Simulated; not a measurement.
Spin states of [Ga(Me)(NH2)]+ ([CH3][Ga+][NH2]). Each multiplicity (1, 3) was relaxed separately from this start (or a copy with other small noise):

```xyz
8

Ga     0.0426    -0.2871     0.1966
C     -0.2805     1.3604    -1.0473
H     -1.1268     1.9423    -0.5743
H     -0.4622     1.0071    -1.9982
H      0.6604     2.0072    -0.9976
N      0.5560    -1.6966     1.2840
H      0.5645    -2.6150     0.8792
H      0.0460    -1.7183     2.2577
```

Charge 1. Energies are electronic, without zero-point terms. Only these multiplicities were tried. The multiplicity alone is fixed; the spatial state is the one that the search reached.

Give the order of the spin states from PBE0/def2-TZVP (unrestricted).

Singlet < triplet. The singlet lies lowest; the triplet follows 56.7 kcal/mol above it.

| state | ΔE (kcal/mol) | <S²> | point group | bonding | Hessian |
|---|---|---|---|---|---|
| singlet | 0.0 | 0.00 | C1 | same bonds, linear | very flat minimum (lowest mode 6 cm⁻¹; its symmetry is not resolved) |
| triplet | 56.7 | 2.01 | Cs | same bonds, bent, 107° | minimum |

- singlet: distances Ga1–C2 1.901 Å, Ga1–N6 1.748 Å; angles at Ga1 180°.
- triplet: distances Ga1–C2 1.991 Å, Ga1–N6 2.181 Å; angles at Ga1 107°.
